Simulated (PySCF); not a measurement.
How the electrostatic solvation energy scales with the dielectric constant

System: H$_{3}$BS$_{2}$ (SMILES SBS), singlet, at a GFN2-xTB geometry. Level: HF/def2-SVP run with PySCF. Sums are taken with unrounded values, so a last digit can differ.

IEF-PCM at a fixed geometry gives E(solvent) - E(gas) = -3.29 kcal/mol in 2-propanol (ε = 19.264). Other solvents: dichloromethane (ε = 8.93), toluene (ε = 2.3741).

Estimate the other solvents by scaling with f(ε) = (ε - 1)/(2ε + 1) (Onsager, for a dipole).

f = 0.4621 for 2-propanol; each estimate is -3.29 × f(ε)/0.4621.
| solvent | f(ε) | estimate (kcal/mol) | IEF-PCM run (kcal/mol) |
|---|---|---|---|
| dichloromethane | 0.4205 | -3.00 | -2.94 |
| toluene | 0.2390 | -1.70 | -1.56 |
The scaling leaves out higher multipoles, the cavity's shape and the solute's polarisation. Cavity and dispersion terms are in neither column.
